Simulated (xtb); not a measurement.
C₄H₁₃N₂Si, charge -1, singlet, from a rough starting geometry (a state made from the parent by changing its charge); xtb with GFN2-xTB.

xtb was given this input:
```
$ xtb mol.xyz --gfn 2 --chrg -1 --opt vtight --json

# file mol.xyz
20

C     -0.90391346    -0.60116253    -1.28396048
C     -0.62539420     0.27694144     0.00944330
C     -1.45380478     1.44390088     0.07077781
C     -1.01603558    -0.69940241     1.22009005
N      0.79076970     0.60580736    -0.01533679
Si     2.14997017    -0.54368902    -0.25854717
N      3.55210057    -0.18614383     0.57438418
H     -0.49302984     0.10164572    -2.11069039
H     -0.34252687    -1.55799366    -1.25752797
H     -1.97634950    -0.61693488    -1.45296833
H     -2.52274236     1.23796557     0.00704319
H     -1.35713735     2.01111601     1.07628295
H     -1.20690394     2.19981818    -0.69478124
H     -0.38805856    -1.61108639     1.15497543
H     -2.03175592    -1.03257375     1.10046209
H     -0.76599519    -0.20417480     2.14348011
H      0.96068175     1.14990970     0.91099257
H      1.75505644    -1.92887350     0.15821767
H      2.09092417    -0.61049343    -1.78537753
H      3.97077532     0.70306664     0.39461582
```

Task: Write the output that xtb gives for this input, abridged.

Result: 
```
   ID    Z sym.   atoms
    1    6 C      1-4
    2    7 N      5, 7
    3   14 Si     6
    4    1 H      8-20

           -------------------------------------------------
          |                Calculation Setup                |
           -------------------------------------------------

           -------------------------------------------------
          |                 G F N 2 - x T B                 |
           -------------------------------------------------

          ...................................................
          :                      SETUP                      :
          :.................................................:
          :  # basis functions                  47          :
          :  # atomic orbitals                  46          :
          :  # shells                           28          :
          :  # electrons                        44          :
          :  max. iterations                   250          :
          :  Hamiltonian                  GFN2-xTB          :
          :  restarted?                      false          :
          :  GBSA solvation                  false          :
          :  PC potential                    false          :
          :  electronic temp.          300.0000000     K    :
          :  accuracy                    1.0000000          :
          :  -> integral cutoff          0.2500000E+02      :
          :  -> integral neglect         0.1000000E-07      :
          :  -> SCF convergence          0.1000000E-05 Eh   :
          :  -> wf. convergence          0.1000000E-03 e    :
          :  Broyden damping             0.4000000          :
          :  net charge                         -1          :
          :  unpaired electrons                  0          :
          ...................................................

 iter      E             dE          RMSdq      gap      omega  full diag
   1    -23.1159223 -0.231159E+02  0.434E+00    5.66       0.0  T
   2    -23.2060153 -0.900930E-01  0.348E+00    4.77       1.0  T
   3    -23.2102058 -0.419050E-02  0.227E+00    5.31       1.0  T
   4    -23.2010777  0.912805E-02  0.149E+00    4.78       1.0  T
   5    -23.2127849 -0.117072E-01  0.521E-01    5.33       1.0  T
   6    -23.2128542 -0.693431E-04  0.225E-01    5.26       1.0  T
   7    -23.2130516 -0.197355E-03  0.126E-01    5.28       1.0  T
   8    -23.2131016 -0.499473E-04  0.254E-02    5.32       1.0  T
   9    -23.2131028 -0.122488E-05  0.105E-02    5.32       2.1  T
  10    -23.2131029 -0.116296E-06  0.488E-03    5.32       4.6  T
  11    -23.2131029 -0.131959E-07  0.198E-03    5.32      11.3  T
  12    -23.2131029 -0.292430E-07  0.368E-04    5.32      60.8  T
  13    -23.2131029  0.117875E-09  0.201E-04    5.32     111.5  T

   *** convergence criteria satisfied after 13 iterations ***

         :::::::::::::::::::::::::::::::::::::::::::::::::::::
         ::                     SUMMARY                     ::
         :::::::::::::::::::::::::::::::::::::::::::::::::::::
         :: total energy             -22.947829274491 Eh    ::
         :: gradient norm              0.172227036613 Eh/a0 ::
         :: HOMO-LUMO gap              5.324306079585 eV    ::
         ::.................................................::
         :: SCC energy               -23.213031993537 Eh    ::
         :: -> isotropic ES            0.165549799120 Eh    ::
         :: -> anisotropic ES          0.021448051334 Eh    ::
         :: -> anisotropic XC          0.009861449259 Eh    ::
         :: -> dispersion             -0.017269107462 Eh    ::
         :: repulsion energy           0.265202719046 Eh    ::
         :: add. restraining           0.000000000000 Eh    ::
         :: total charge              -1.000000000000 e     ::
         :::::::::::::::::::::::::::::::::::::::::::::::::::::

      -----------------------------------------------------------
     |                   =====================                   |
     |                        A N C O P T                        |
     |                   =====================                   |
     |               Approximate Normal Coordinate               |
     |                Rational Function Optimizer                |
      -----------------------------------------------------------
      -----------------------------------------------------------
     |                   =====================                   |
     |                        A N C O P T                        |
     |                   =====================                   |
     |               Approximate Normal Coordinate               |
     |                Rational Function Optimizer                |
      -----------------------------------------------------------

          ...................................................
          :                      SETUP                      :
          :.................................................:
          :   optimization level         verytight          :
          :   max. optcycles                   400          :
          :   ANC micro-cycles                  20          :
          :   degrees of freedom                54          :
          :.................................................:
          :   RF solver                   davidson          :
          :   write xtbopt.log                true          :
          :   linear?                        false          :
          :   energy convergence         0.1000000E-06 Eh   :
          :   grad. convergence          0.2000000E-03 Eh/α :
          :   maxmium RF displ.          1.0000000          :
          :   Hlow (freq-cutoff)         0.1000000E-01      :
          :   Hmax (freq-cutoff)         5.0000000          :
          :   S6 in model hess.         20.0000000          :
          ...................................................

generating ANC from exact Hessian ...
Using Lindh-Hessian (1995)
[...]
 * total energy  :   -22.9744206 Eh     change       -0.5620832E-05 Eh
 * total energy  :   -22.9744235 Eh     change       -0.2860790E-05 Eh
 * total energy  :   -22.9744284 Eh     change       -0.4925741E-05 Eh
 * total energy  :   -22.9744307 Eh     change       -0.2289536E-05 Eh
 * total energy  :   -22.9744320 Eh     change       -0.1371887E-05 Eh
 * total energy  :   -22.9744329 Eh     change       -0.8821125E-06 Eh
 * total energy  :   -22.9744334 Eh     change       -0.4887712E-06 Eh
 * total energy  :   -22.9744337 Eh     change       -0.3020346E-06 Eh
 * total energy  :   -22.9744340 Eh     change       -0.2515153E-06 Eh
 * total energy  :   -22.9744342 Eh     change       -0.2149278E-06 Eh
 * total energy  :   -22.9744343 Eh     change       -0.1467598E-06 Eh
 * total energy  :   -22.9744344 Eh     change       -0.9827507E-07 Eh
   *** GEOMETRY OPTIMIZATION CONVERGED AFTER 21 ITERATIONS ***
         :: total energy             -22.974434434461 Eh    ::
[...]
       ...           ...                  ...                  ...
        10        2.0000           -0.3416348              -9.2964
        11        2.0000           -0.3362671              -9.1503
        12        2.0000           -0.3189778              -8.6798
        13        2.0000           -0.3086394              -8.3985
        14        2.0000           -0.3060422              -8.3278
        15        2.0000           -0.2986888              -8.1277
        16        2.0000           -0.2892939              -7.8721
        17        2.0000           -0.2351288              -6.3982
        18        2.0000           -0.2117880              -5.7630
        19        2.0000           -0.1992245              -5.4212
        20        2.0000           -0.1673006              -4.5525
        21        2.0000           -0.1372636              -3.7351
        22        2.0000           -0.1106847              -3.0119 (HOMO)
        23                          0.0890749               2.4239 (LUMO)
        24                          0.1099070               2.9907
        25                          0.1224607               3.3323
        26                          0.2084796               5.6730
        27                          0.2203007               5.9947
        28                          0.2322175               6.3190
        29                          0.2394216               6.5150
        30                          0.2589959               7.0476
        31                          0.2746377               7.4733
        32                          0.3033234               8.2538
        33                          0.3237809               8.8105
       ...                                ...                  ...
        46                          1.0113478              27.5202
      -------------------------------------------------------------
                  HL-Gap            0.1997596 Eh            5.4357 eV
             Fermi-level           -0.0108049 Eh           -0.2940 eV

     #   Z          covCN         q      C6AA      α(0)
     1   6 C        3.762    -0.095    22.363     6.741
     2   6 C        3.846     0.105    18.825     6.172
     3   6 C        3.759    -0.095    22.367     6.742
     4   6 C        3.756    -0.097    22.403     6.749
     5   7 N        2.596    -0.421    30.975     8.266
     6  14 Si       3.464     0.426   104.155    19.843
     7   7 N        1.682    -0.583    36.931     8.978
     8   1 H        0.925     0.028     2.614     2.528
     9   1 H        0.925     0.039     2.464     2.455
    10   1 H        0.924    -0.005     3.141     2.772
    11   1 H        0.924     0.001     3.047     2.730
    12   1 H        0.925     0.009     2.902     2.664
    13   1 H        0.925     0.020     2.730     2.584
    14   1 H        0.925     0.029     2.596     2.520
    15   1 H        0.924    -0.005     3.154     2.777
    16   1 H        0.925     0.006     2.961     2.691
    17   1 H        0.861     0.074     2.056     2.246
    18   1 H        0.904    -0.252    15.740     6.207
    19   1 H        0.900    -0.229    13.300     5.706
    20   1 H        0.862     0.045     2.394     2.423

 Mol. C6AA /au·bohr⁶  :       4323.945143
 Mol. C8AA /au·bohr⁸  :     107265.889196
 Mol. α(0) /au        :        103.792330

Wiberg/Mayer (AO) data.
largest (>0.10) Wiberg bond orders for each atom

 ---------------------------------------------------------------------------
     #   Z sym  total        # sym  WBO       # sym  WBO       # sym  WBO
 ---------------------------------------------------------------------------
     1   6 C    3.997 --     2 C    0.996     9 H    0.989     8 H    0.989
                            10 H    0.987
     2   6 C    3.987 --     5 N    1.057     1 C    0.996     3 C    0.977
                             4 C    0.972
     3   6 C    3.994 --    13 H    0.988    12 H    0.988    11 H    0.987
                             2 C    0.977
     4   6 C    3.995 --    16 H    0.988    14 H    0.988    15 H    0.987
                             2 C    0.972
     5   7 N    3.044 --     2 C    1.057    17 H    0.989     6 Si   0.810
     6  14 Si   4.239 --     7 N    1.779    19 H    0.834    18 H    0.825
                             5 N    0.810
     7   7 N    2.880 --     6 Si   1.779    20 H    0.974
     8   1 H    0.999 --     1 C    0.989
     9   1 H    0.998 --     1 C    0.989
    10   1 H    1.000 --     1 C    0.987
    11   1 H    0.999 --     3 C    0.987
    12   1 H    1.000 --     3 C    0.988
    13   1 H    1.000 --     3 C    0.988
    14   1 H    0.999 --     4 C    0.988
    15   1 H    1.000 --     4 C    0.987
    16   1 H    1.000 --     4 C    0.988
    17   1 H    0.995 --     5 N    0.989
    18   1 H    0.936 --     6 Si   0.825
    19   1 H    0.948 --     6 Si   0.834
    20   1 H    0.998 --     7 N    0.974
 ---------------------------------------------------------------------------

Topologies differ in total number of bonds
Writing topology from bond orders to xtbtopo.mol

molecular dipole:
                 x           y           z       tot (Debye)
 q only:       -3.644       0.670      -0.153
   full:       -4.597       0.954      -0.178      11.941
molecular quadrupole (traceless):
                xx          xy          yy          xz          yz          zz
 q only:      -20.905       6.051      10.324      -2.640       0.391      10.581
  q+dip:      -28.027      10.089      13.642      -3.721       1.310      14.385
   full:      -27.428       9.758      14.270      -5.335       1.766      13.159

optimized geometry written to: xtbopt.xyz

           -------------------------------------------------
          | TOTAL ENERGY              -22.974434434461 Eh   |
          | GRADIENT NORM               0.000029145542 Eh/α |
          | HOMO-LUMO GAP               5.435735498516 eV   |
           -------------------------------------------------
```
